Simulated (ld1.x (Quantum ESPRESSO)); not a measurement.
# Building the PAW potential for oxygen (PBE, non-relativistic).

- Element: oxygen (O)
- Generator: ld1.x (Quantum ESPRESSO) 7.5
- Type: PAW
- Functional: PBE
- Relativity: non-relativistic
- Frozen core: [He]
- Valence charge: 6
- Reference configuration: 2s2 2p3.75 (charge +0.25)
- Partial waves: 2s (bound): rcut 0.80, rcutus 0.85 bohr; 2s channel at -1.45 Ry: rcut 0.80, rcutus 0.85 bohr; 2p (bound): rcut 0.80, rcutus 1.05 bohr; 2p channel at -0.45 Ry: rcut 0.80, rcutus 1.05 bohr; 3d channel at 0.25 Ry: rcut 1.00, rcutus 1.10 bohr; 3d channel at 2.8 Ry: rcut 1.00, rcutus 1.10 bohr
- Local potential: all-electron potential smoothed inside 0.65 bohr (lloc = -1)
- Core correction: Bessel-smoothed model core, default radius (core density twice the valence density)
- Augmentation charge: PSQ, inside the norm-conserving radii

All-electron outer shells of the reference configuration (PBE, non-relativistic, ld1.x):

| shell | level (eV) | outermost node (bohr) | outermost maximum (bohr) |
| --- | --- | --- | --- |
| 2s | -27.51 | 0.28 | 0.87 |
| 2p | -12.54 | – | 0.82 |

Task: Is a potential produced?

Result: No. ld1.x (Quantum ESPRESSO) 7.5 stopped with "new_paw_hamiltonian: negative rho": the spherical valence density built from the smooth waves and the augmentation charge turned negative at some radius.

Run time: the run behind this lasted 0.12 s of wall time on one thread (processor not recorded).
